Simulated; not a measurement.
`[OH][SnH]([Cl])[Br]` + `CO[SiH2][AlH2]` → `C[O][SnH]([OH])[Br]` + `[AlH2][SiH2]Cl`  (redistribution)

Calculated with an electronic-structure code (gas phase, PBE0-D4/def2-TZVP geometries, no zero-point term in ΔE). CCSD(T)/CBS is the MP2 limit (def2-TZVPP, def2-QZVPP) plus CCSD(T) − MP2 in def2-TZVPP, frozen cores. Functionals use def2-TZVPP. Elements past krypton have def2 core potentials. For Br, Sn outer-core shells are correlated without core-valence functions, which leaves a few kJ/mol of doubt a bond. Scalar relativity is left out up to krypton. Each species was taken in one conformer, which may not be the lowest.

`[OH][SnH]([Cl])[Br]`:

Z-matrix (Å, degrees):
```
Sn
Cl 1 2.313
Br 1 2.459 2 106.5
O 1 1.940 2 108.0 3 -116.7
H 1 1.689 2 111.8 3 124.0
H 4 0.961 1 113.7 2 59.7
```

`CO[SiH2][AlH2]`:

```xyz
11

C    -0.284    0.834   -1.934
O    -0.438    0.630   -0.549
Si    0.418   -0.534    0.256
Al   -0.204   -0.480    2.634
H    -0.939    1.652   -2.238
H    -0.558   -0.063   -2.503
H     0.749    1.101   -2.187
H     0.154   -1.873   -0.367
H     1.887   -0.309    0.052
H    -1.269    0.552    3.203
H     0.483   -1.510    3.631
```

`C[O][SnH]([OH])[Br]`:

```xyz
10

C    -1.170   -0.028   -1.302
O    -0.110    0.630   -0.644
Sn    1.016   -0.260    0.671
O     1.765    1.192    1.716
Br   -0.502   -1.638    2.056
H    -0.809   -0.773   -2.022
H    -1.851   -0.526   -0.603
H    -1.738    0.727   -1.853
H     2.286   -1.187    0.043
H     1.113    1.863    1.939
```

`[AlH2][SiH2]Cl`:

Z-matrix (Å, degrees):
```
Si
Cl 1 2.088
Al 1 2.457 2 101.6
H 1 1.488 2 106.6 3 -122.7
H 1 1.488 2 106.6 3 122.7
H 3 1.586 1 119.6 2 87.5
H 3 1.586 1 119.7 2 -88.0
```

Task: Is it downhill or uphill in electronic energy at CCSD(T)/CBS, and by how much? (Estimate.)

Result: Computed: Uphill: ΔE = +50.9 kJ/mol.

Task: What do these levels give: r2SCAN-D4, ωB97X-V, ωB97M-V, PBE, r2SCAN, PBE0, SCS-MP2/def2-TZVPP, CCSD(T)/def2-TZVPP, HF/def2-QZVPP, SCS-MP2/def2-QZVPP, MP2/CBS(def2), CCSD/CBS(def2)? (An estimate is asked.)

Result: Computed: r2SCAN-D4 53.7, ωB97X-V 54.7, ωB97M-V 55.7, PBE 49.9, r2SCAN 53.9, PBE0 55.2, SCS-MP2/def2-TZVPP 53.8, CCSD(T)/def2-TZVPP 53.0, HF/def2-QZVPP 69.8, SCS-MP2/def2-QZVPP 52.8, MP2/CBS(def2) 50.1, CCSD/CBS(def2) 53.7 kJ/mol.

Largest T1 diagnostic among the species: 0.012.

In def2-TZVPP, CCSD(T) changes the Hartree–Fock value by −16.4 kJ/mol (the triples alone add −2.8 kJ/mol) and MP2 changes it by −17.2 kJ/mol. From PBE to PBE0 (25 % exact exchange), in def2-TZVPP and without D4, ΔE moves by +5.2 kJ/mol.

Wall times of runs on species here (6 to 11 atoms): PBE0-D4/def2-TZVPP single point (4 runs), 2.6 to 7 s each on 2 to 4 threads; B97M-V/def2-TZVPP single point (3 runs), 7.5 to 17 s each on 2 to 4 threads; wB97X-V/def2-TZVPP single point (4 runs), 7.5 to 15 s each on 2 to 4 threads; wB97M-V/def2-TZVPP single point (4 runs), 11 to 23 s each on 2 to 4 threads; PBE0-D4/def2-TZVP relaxation (4 runs), 32 to 75 s each on 2 to 4 threads, plus one NVIDIA H100 GPU for one of the runs; PBE0-D4/def2-TZVP vibrational analysis (3 runs), 69 s to 3.5 min each on 2 to 4 threads. They ran on AMD EPYC 7R13 or Arm Neoverse V1. The hosts and some GPUs were shared, and the program was a development build.
